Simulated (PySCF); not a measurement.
C₄H₉ (SMILES [CH2]C(C)C), doublet, at a GFN2-xTB geometry; M062X/6-31G* run with PySCF.

Starting point, a job that works:

PySCF was given this input:
```python
from pyscf import gto, scf, dft

mol = gto.Mole()
mol.atom = '''
    C    -0.060169    1.442500    0.279619
    C    -0.083907    0.111465   -0.354295
    C    -1.183811   -0.772751    0.229695
    C     1.287393   -0.585808   -0.202734
    H     0.494164    2.244515   -0.168107
    H    -0.483708    1.594878    1.252763
    H    -0.255200    0.231686   -1.433971
    H    -1.199338   -1.741761   -0.264301
    H    -2.156534   -0.303929    0.100393
    H    -1.016111   -0.930935    1.292825
    H     1.276518   -1.547278   -0.711090
    H     2.075061    0.028341   -0.631821
    H     1.508112   -0.747950    0.849593
'''
mol.basis = '6-31g*'
mol.charge = 0
mol.spin = 1
mol.verbose = 4
mol.build()

mf = dft.UKS(mol)
mf.xc = 'm062x'
mf.kernel()
```

It converges to -157.68454 Eh.

Edit:
```diff
 mol.atom = '''
-    C    -0.060169    1.442500    0.279619
-    C    -0.083907    0.111465   -0.354295
-    C    -1.183811   -0.772751    0.229695
-    C     1.287393   -0.585808   -0.202734
-    H     0.494164    2.244515   -0.168107
-    H    -0.483708    1.594878    1.252763
-    H    -0.255200    0.231686   -1.433971
-    H    -1.199338   -1.741761   -0.264301
-    H    -2.156534   -0.303929    0.100393
-    H    -1.016111   -0.930935    1.292825
-    H     1.276518   -1.547278   -0.711090
-    H     2.075061    0.028341   -0.631821
-    H     1.508112   -0.747950    0.849593
+C    -0.06016925    1.44249996    0.27961936
+C    -0.08390750    0.11146501   -0.35429513
+C    -1.18381101   -0.77275130    0.22969544
+C     1.28739346   -0.58580803   -0.20273367
+H     0.49416447    2.24451476   -0.16810711
+H    -0.48370750    1.59487803    1.25276322
+H    -0.25519959    0.23168623   -1.43397146
+H    -1.19933792   -1.74176142   -0.26430121
+H    -2,15653417   -0.30392903    0.10039321
+H    -1.01611072   -0.93093500    1.29282477
+H     1.27651791   -1.54727795   -0.71109000
+H     2.07506134    0.02834071   -0.63182061
+H     1.50811211   -0.74795018    0.84959330
 '''
```

Question: What happens when this is run?

Answer: A coordinate of atom 9 has a decimal comma. The run doesn't converge: `SCF not converged.`.

Edit:
```diff
 mol.atom = '''
-    C    -0.060169    1.442500    0.279619
-    C    -0.083907    0.111465   -0.354295
-    C    -1.183811   -0.772751    0.229695
-    C     1.287393   -0.585808   -0.202734
-    H     0.494164    2.244515   -0.168107
-    H    -0.483708    1.594878    1.252763
-    H    -0.255200    0.231686   -1.433971
-    H    -1.199338   -1.741761   -0.264301
-    H    -2.156534   -0.303929    0.100393
-    H    -1.016111   -0.930935    1.292825
-    H     1.276518   -1.547278   -0.711090
-    H     2.075061    0.028341   -0.631821
-    H     1.508112   -0.747950    0.849593
+C    -0.06016925    1.44249996    0.27961936
+C    -0.08390750    0.11146501   -0.35429513
+C    -1.18381101   -0.77275130    0.22969544
+C     1.28739346   -0.58580803   -0.20273367
+H     0.49416447    2.24451476   -0.16810711
+H    -0.48370750    1.59487803    1.25276322
+H    -0.25519959    0.23168623   -1.43397146
+H    -1.19933792   -1.74176142   -0.26430121
+Hh    -2.15653417   -0.30392903    0.10039321
+H    -1.01611072   -0.93093500    1.29282477
+H     1.27651791   -1.54727795   -0.71109000
+H     2.07506134    0.02834071   -0.63182061
+H     1.50811211   -0.74795018    0.84959330
 '''
```

Question: What happens when this is run?

Answer: The element symbol of atom 9 was typed as Hh. The program stops before any SCF cycle: `RuntimeError: Unsupported atom symbol HH`.

Edit:
```diff
 mf.xc = 'm062x'
+mf.grids.level = 0
 mf.kernel()
```

Question: What happens when this is run?

Answer: grids.level = 0 is too coarse. The run ends without an error, but with the wrong result: -157.75014 Eh against -157.68454 Eh for the correct input (-41.16 kcal/mol). Sign: electrons on the grid 33.021 in place of 33.000.

Edit:
```diff
 mol.charge = 0
-mol.spin = 1
+mol.spin = 3
 mol.build()
```

Question: Predict the outcome of the edited job.

Answer: The spin was typed as 3, another state of the same parity. The run ends without an error, but with the wrong result: -157.29688 Eh against -157.68454 Eh for the correct input (243.3 kcal/mol). Signs: electrons (alpha, beta) 18, 15 in place of 17, 16; <S^2> 3.76 in place of 0.75.
